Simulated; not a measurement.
Consider the redistribution: `Cl[SiH2][SiH2][GeH3]` + `BCN[SiH3]` → `[SiH3]N[CH2][GeH3]` + `B[SiH2][SiH2]Cl`.

Isolated molecules relaxed with PBE0-D4/def2-TZVP; ΔE leaves out vibrations. CCSD(T)/CBS is the MP2 limit (def2-TZVPP, def2-QZVPP) plus CCSD(T) − MP2 in def2-TZVPP, frozen cores. DFT in def2-TZVPP. B3LYP here is the variant with VWN-RPA as its local correlation; programs differ in this. For Ge outer-core shells are correlated without core-valence functions, which leaves a few kJ/mol of doubt a bond. Scalar relativity is left out up to krypton. One conformer a species, not always the lowest. Close contacts that the SMILES don't draw, and that count in the energies: Cl···B 2.28 Å in `B[SiH2][SiH2]Cl`.

```csv
level,ΔE (kcal/mol),difference from CCSD(T)/CBS
PBE-D4,14.7,-2.0
r2SCAN-D4,17.1,0.4
PBE0-D4,16.4,-0.3
B3LYP-D4,18.4,1.7
ωB97X-V,17.7,1.0
ωB97M-V,16.9,0.2
B2PLYP,18.2,1.5
PBE,15.4,-1.3
r2SCAN,17.1,0.4
PBE0,16.9,0.2
B3LYP,19.6,2.9
HF/def2-TZVPP,26.1,9.4
MP2/def2-TZVPP,15.5,-1.2
SCS-MP2/def2-TZVPP,16.8,0.1
CCSD/def2-TZVPP,17.8,1.1
CCSD(T)/def2-TZVPP,16.1,-0.6
HF/def2-QZVPP,26.3,9.6
MP2/def2-QZVPP,16.0,-0.7
SCS-MP2/def2-QZVPP,17.3,0.6
HF/CBS(def2),26.4,9.7
MP2/CBS(def2),16.2,-0.5
CCSD/CBS(def2),18.4,1.7
CCSD(T)/CBS,16.7,0
```

Largest T1 diagnostic among the species: 0.012.

From PBE to PBE0 (25 % exact exchange), in def2-TZVPP and without D4, ΔE moves by +1.5 kcal/mol. The D4 term adds −1.2 kcal/mol with B3LYP and −0.5 kcal/mol with PBE0; it sums over pairs of atoms, weighted by their polarisabilities, and B3LYP, whose exchange is more repulsive, gets the larger term. In def2-TZVPP, CCSD(T) changes the Hartree–Fock value by −10.0 kcal/mol (the triples alone add −1.7 kcal/mol) and MP2 changes it by −10.6 kcal/mol.

CCSD(T)/CBS has its own doubt, a few kJ/mol and more with outer-core shells, so smaller differences from it don't rank the levels.

Wall-clock times of runs on species here (10 to 13 atoms): PBE-D4/def2-TZVPP single point (4 runs), 2.1 to 4.3 s each; r2SCAN-D4/def2-TZVPP single point (4 runs), 3.4 to 9 s each; B3LYP-D4/def2-TZVPP single point (4 runs), 3.6 to 8.5 s each; wB97M-V/def2-TZVPP single point (4 runs), 8 to 21 s each; PBE0-D4/def2-TZVP relaxation (4 runs), 48 to 78 s each; CCSD(T)/def2-TZVPP single point (4 runs), 2.1 to 6.9 min each. They ran on 2 to 4 threads of various Arm Neoverse and Intel Xeon processors. The hosts were shared with other jobs. The program was a development build.
